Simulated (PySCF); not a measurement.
Structure problem from calculated spectra and properties.

Formula: C8H13FN2.

* UV, strongest line: among the 10 lowest singlet transitions: S4 at 5.72 eV (217 nm, f = 0.232) [TDDFT CAM-B3LYP/def2-SVPD]
* UV, first state: lowest singlet excitation: 4.73 eV (262 nm, f = 0.001) [TDDFT CAM-B3LYP/def2-SVPD]
* NMR, other nuclei: isotropic shieldings of nuclei other than C and H, by class: -175 (1 N), 177 (1 N), 372 (1 F) ppm [GIAO B3LYP/pcSseg-1]
* Couplings: largest of the computed one-bond spin–spin couplings (means over like bonds): 19F–13C -316.7, 13C–1H +205.6, 13C–1H +189.1, 13C–1H +172.9, 13C–1H +163.1, 13C–1H +141.3 (×6), 13C–1H +135.2 (×3) Hz [B3LYP/pcJ-1, spin–dipole term left out for some pairs]
* 13C NMR: chemical shifts (computed TMS as zero) by class: 151.8 (1 C), 144.9 (1 C), 96.7 (1 C), 80.3 (1 C), 54.9 (1 C), 40.7 (2 C), 25.1 (1 C) ppm [GIAO B3LYP/pcSseg-1]
* Dipole: 4.71 D [CAM-B3LYP/def2-SVPD]
* Rotational structure: rotational constants A, B, C: 1.519, 0.754, 0.636 GHz [PBE0-D3(BJ)/def2-SVP]

Gas-phase values; electronic properties from PySCF, density fitting. Levels stand in brackets. One conformer (not necessarily the lowest) at the PBE0-D3(BJ)/def2-SVP geometry, without solvent, vibrations or thermal averaging. NMR values are class means; diastereotopic atoms form classes of their own.

Problem. Give a SMILES that accounts for the data.

Solution. Numbering: `[CH2:1]=[N:2][C@@:3]1([CH3:4])/[C:5](=[CH:6]\[N:7]([CH3:8])[CH3:9])[C@@H:10]1[F:11]`. Its formula, C8H13FN2, gives 3 degrees of unsaturation: 1 ring and 2 π bonds in the structure found. 8 carbons fall into 7 classes; from least to most shielded: imine carbon [C1] (151.8 ppm), vinylic carbon bearing nitrogen [C6] (144.9 ppm), fully substituted alkene carbon [C5] (96.7 ppm), sp3 C–F carbon [C10] (80.3 ppm), ring sp3 carbon bound to nitrogen [C3] (54.9 ppm), N-methyl carbon [C8/C9] (40.7 ppm, 2 C, up to 6.8 ppm apart in this geometry), methyl carbon [C4] (25.1 ppm). The other shieldings belong to: -175 ppm, imine nitrogen [N2]; 177 ppm, enamine nitrogen [N7]; 372 ppm, alkyl fluorine [F11]. The couplings run between: -316.7 Hz, alkyl fluorine [F11] and sp3 C–F carbon [C10]; +205.6 Hz, sp3 C–F carbon [C10] and its hydrogen; +189.1 Hz, imine carbon [C1] and its hydrogen; +172.9 Hz, vinylic carbon bearing nitrogen [C6] and its hydrogen; +163.1 Hz, imine carbon [C1] and its hydrogen; +141.3 Hz, N-methyl carbon [C8] and its hydrogen (with 5 like pairs); +135.2 Hz, methyl carbon [C4] and its hydrogen (with 2 like pairs). The optimised geometry has point group C1 and is an asymmetric top. Structure: `C=N[C@@]1(C)/C(=C\N(C)C)[C@@H]1F`. The assignments are read from this structure; whether some other isomer fits the data as well wasn't checked. The mirror image fits equally.

Conformer computed: `[CH2:1]=[N:2][C@@:3]1([CH3:4])/[C:5](=[CH:6]\[N:7]([CH3:8])[CH3:9])[C@@H:10]1[F:11]`: C1–N2–C3–C4 -146°, C5–C6–N7–C8 4°.

Wall times with 24 atoms in the input: B3LYP/pcSseg-1 NMR shielding, 18 s; TDDFT CAM-B3LYP/def2-SVPD, 51 s; B3LYP/pcJ-1 indirect spin-spin coupling, 70 s; PBE0-D3(BJ)/def2-SVP geometry optimisation, 1.9 min. They ran on 2 threads of AMD EPYC 9R45. The times give a sense of scale, and aren't a controlled comparison. The hosts were shared with other jobs.
